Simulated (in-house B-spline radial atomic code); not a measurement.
**Response and correlation of Pa²⁷⁺**

Closed shell [Kr] 4d10 4f14 5s2 (5p1/2)2. Computed with a B-spline radial code for spherical atoms: Dirac-Hartree-Fock, relativistic RPA (time-dependent Dirac-Hartree-Fock) for the response and second-order many-body perturbation theory for correlation, no-pair Dirac-Coulomb Hamiltonian, finite nucleus.

The shells are closed in jj coupling only; the real ground state mixes other jj configurations.

```json
{"multipole (bohr³, bohr⁵, bohr⁷)": "dipole", "uncoupled": "0.15517", "coupled RPA": "0.14165"}
{"multipole (bohr³, bohr⁵, bohr⁷)": "quadrupole", "uncoupled": "0.06204", "coupled RPA": "?"}
{"multipole (bohr³, bohr⁵, bohr⁷)": "octupole", "uncoupled": "0.021149", "coupled RPA": "0.023019"}
```

What is the coupled quadrupole polarisability?

0.072247 atomic units, +16 % against the uncoupled value.

Which subshells carry the dipole polarisability?

5s1/2 44.4 %, 5p1/2 37.9 %, 4f7/2 8.5 %.

What does the dipole shielding factor come to?

The dipole shielding factor is 0.703, against the exact N/Z = 64/91 = 0.703 of the non-relativistic theorem.

Dipole polarisability at imaginary frequency:

```tsv
u (Eh)	α(iu) (bohr³)
0	0.1417
2.96	0.119
7.41	0.07323
14.8	0.0409
22.2	0.02762
29.6	0.02021
44.4	0.01222
59.3	0.00816
74.1	0.005847
104	0.003417
148	0.001898
222	0.0009377
296	0.0005591
444	0.000264
741	9.942e-05
1480	2.571e-05
```

What dispersion coefficients follow for two such ions (the dispersion part alone)?

C6 = (3/π)∫α(iu)²du = 0.1289 hartree·bohr⁶ and C8 = 0.2774 hartree·bohr⁸.

Lowest J = 1 odd-parity excitations:

| energy (eV) | oscillator strength | leading channel | weight |
| --- | --- | --- | --- |
| 134.44 | 0.967 | 5s1/2 → p3/2 | 0.967 |
| 172.65 | 2.59 | 5p1/2 → d3/2 | 0.976 |
| 322.21 | 0.224 | 5p1/2 → s1/2 | 0.998 |
| 355.98 | 0.107 | 4f5/2 → d3/2 | 0.868 |
| 363.87 | 0.739 | 4f7/2 → d5/2 | 0.837 |
| 372.36 | 0.0802 | 4f5/2 → d5/2 | 0.957 |
| 418 | 0.157 | 5s1/2 → p1/2 | 0.952 |
| 433.86 | 0.00209 | 5p1/2 → d3/2 | 0.952 |

Second-order correlation energy by the highest angular momentum of the excited pair (hartree): s -0.03645, p -0.3009, d -0.7629, f -1.299, g -1.28, h -0.4562, i -0.2102, k -0.1054.

What is the second-order correlation energy at the partial-wave limit?

The listed waves sum to -4.4503 hartree; extrapolating the increments as (l + 1/2)⁻⁴ gives -4.6657 hartree, -1.98 eV per electron.

The run behind this took 17 s on one thread (processor not recorded).
